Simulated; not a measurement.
Values are calculated unless marked as measured or tabulated.
Kinetic energies: the exact non-interacting value of the Kohn-Sham orbitals and orbital-free approximations, in hartree. Species: Be [He] 2s2; Re+ [Xe] 4f14 5d5 6s1; Ti4+ [Ar]; Mo [Kr] 4d5 5s1; Cm3+ [Rn] 5f7. Code: a radial shooting solver on a logarithmic mesh with Libxc functionals. Model: non-relativistic Kohn-Sham, exchange-only PBE, spin-polarised, spherical densities, point nucleus. Every spin shell is full or empty, so the densities are truly spherical. Functionals are evaluated on that one density, not self-consistently.

functional         Be      Re+     Ti4+       Mo     Cm3+
exact         14.5450  15783.5  844.959  3975.05  28389.9
Thomas-Fermi   13.053    15034   786.95   3753.5    27159
TF + vW        26.657    20749   1254.9   5504.2    36611
TF + vW/9      14.565    15669   838.95   3948.0    28209
TF + vW/5      15.774    16177   880.54   4103.7    29049
LC94           14.560    15781   845.15   3978.1    28402
Perdew 92      14.568    15670   839.05   3948.4    28211
Pearson        13.935    15643   833.04   3936.6    28171
LKT            22.438    18354   1074.1   4791.6    32613
PG1            21.357    17788   1028.6   4618.5    31677

Timing: 5 timed runs behind this took 0.12 to 0.45 s of wall time each (median 0.28 s), on one thread (processor not recorded).
